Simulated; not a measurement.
Results at the PBE0-D4/def2-TZVP geometry: HOMO energy (ωB97M-V/def2-TZVPP) -9.94 eV; HOMO–LUMO gap (PBE0/def2-TZVPP) 6.31 eV; HOMO energy (PBE/def2-TZVPP) -6.04 eV.

Each molecule was computed in one conformer, which needn't be the lowest.

Q: Which molecule gave them?
A. `[F][InH][SeH]`
B. `C[O][In]([CH3])[F]`
C. `C[NH][In]([F])[F]`
D. `CC(C)[O][InH][NH2]`

A: B. The others give `[F][InH][SeH]`: -9.65, 5.94, -6.40; `C[NH][In]([F])[F]`: -9.75, 5.26, -6.09; `CC(C)[O][InH][NH2]`: -9.37, 6.15, -5.58.

Wall-clock times of runs on species here: PBE0-D4/def2-TZVP vibrational analysis (4 runs), 1.9 to 2.9 min each. They ran on 2 to 4 threads of AMD EPYC 7R13 or Arm Neoverse V2, plus one NVIDIA H100 GPU for one of the runs. Shared hosts and GPUs; development build.
